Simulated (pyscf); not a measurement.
Single points on ωB97X-D3(BJ)/def2-SVP structures (PySCF, gas phase). MP2 and CC: frozen core, UHF for open shells. ΔMP2 is the change of the MP2 total energy from the triple- to the quadruple-zeta basis.

Q: Estimate the classical barrier height and the reaction energy of cyclic H₄As₂Si (SMILES [SiH2]1[AsH][AsH]1) -> H₂Si=As–AsH₂ at CCSD(T)/def2-TZVPP + ΔMP2(QZVPP). The step runs on the singlet surface, breaks As–H, As–Si and forms As–H; take the reactant's lowest minimum found as zero.

A: ΔE‡ = 60.5 kcal/mol, ΔE = +19.6 kcal/mol. Zero-point energy shifts the barrier by -2.3 kcal/mol. It is a rearrangement, with an imaginary mode of 791i cm⁻¹. On the reactant side the descent ends in the cis isomer (both As–H bonds on one side of the ring), 1.9 kcal/mol over the lowest minimum found, which is the trans isomer, and 66.8 kcal/mol under the saddle at ωB97X-D3(BJ). At ωB97X-D3(BJ) the barrier from the zero used here is 68.7 kcal/mol. One saddle was located; it need not be the lowest between these sides. The CCSD(T) − MP2 part came from the unnamed code, without density fitting, on the same reference. The frozen core leaves the outer d or s,p core shells of the metals and heavy elements correlated in the MP2 and CC values, and def2-TZVPP describes them poorly, which can shift differences by a few kcal/mol. Elements up to Kr have no core potential and no relativistic terms here.
